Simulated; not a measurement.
```yaml
crystal:
  periodic: [false, false, false]
  atoms:
    - {symbol: Ag, position_ang: [0.393619, 1.428104, 0.306664]}
    - {symbol: Ag, position_ang: [-0.098996, -0.978784, -1.149196]}
    - {symbol: O, position_ang: [-0.294623, -0.449330, 0.842532]}
basis:
  gaussian: {orbitals: def2-mTZVP, point_charges: [{charge: 2.00, position_ang: [5.221, -0.797, 0.858]}]}
total_charge: -1
magnetization: {spin_polarized: true, initial_magnetization: 1}
hamiltonian: {xc: {name: PBE0}, dispersion: d4}
scf: {lower_state_search: off}
```

```sh
$ dft run in.yaml --threads 4 --pin off --events-out ev --progress --plain --max-ram 3916MiB
```

Output, abridged:

```
Functional definition: PBE0
982 factors; integrals over basis functions are off by at most 3.4e-4 eV
mean field evaluation 1: about -10046.8097 eV, gradient 2.8e1 eV
mean field evaluation 2: about -9930.3912 eV, gradient 1.2e2 eV
mean field evaluation 4: about -10049.9681 eV, gradient 1.0e1 eV
mean field evaluation 8: about -10050.3036 eV, gradient 3.9e-1 eV
mean field evaluation 16: about -10050.3215 eV, gradient 2.8e-2 eV
mean field evaluation 32: about -10050.3215 eV, gradient 3.3e-5 eV
mean field -10050.32152982 eV, -369.3425038683 hartree, gradient 6.6e-6 eV, S^2 0.777111; 0 other end points of the search recorded, 0 dependent functions left out
reference -10050.32155669 eV, -369.3425048557 hartree; 24, 23 occupied and 66, 67 virtual orbitals, 982 factors
Total energy: -10050.40073395 eV, -369.3454145664 hartree
Checks for a lower state left out: stability, starts, cluster_reference, orbital_swaps, neighbouring_geometries, increment
```

Hardware: 4 threads of Arm Neoverse V1 on a shared host. Wall time 1.6 s.

In the def2 sets Ag takes a core potential; there is no spin–orbit coupling. The highest occupied level of an anion often lies above zero with these methods, and sets without diffuse functions describe the outer electron poorly.
